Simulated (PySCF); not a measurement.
# Finite-field polarisability of Pb⁻ (lead, charge -1)

[Xe] 4f14 5d10 6s2 6p3, high-spin 4S determinant. Computed with PySCF 2.14 in aug-cc-pwCVDZ-PP with ECP60MDF (6s5p4d1f, 48 functions), with scalar relativity through the core potential. Frozen: 5s2 5p6 5d10. Energy changes in a uniform field (μhartree):

```tsv
axis	F (au)	HF	MP2	CCSD	CCSD(T)
x	0.0011	-95.588	-94.172	-95.658	-95.999
x	0.0022	-382.755	-376.975	-382.918	-384.267
```

(1) Derive α along x at CCSD(T) from the two fields.

(2) And the mean polarisability at each level?

The polarisability of an anion needs two sets of diffuse s and p functions; this basis lacks them, so these values show the method and not the converged property.

Spin-orbit coupling is strong in this species (close to jj coupling), so the high-spin LS determinant is a model state, not a physical level.

A double-zeta set is small for polarisabilities.

Results:

(1) With ΔE = −αF²/2 − γF⁴/24, α = −(16 ΔE(F) − ΔE(2F))/(6F²) = 158.6 bohr³.

(2) HF 157.9, MP2 155.6, CCSD 158.1, CCSD(T) 158.6 bohr³.
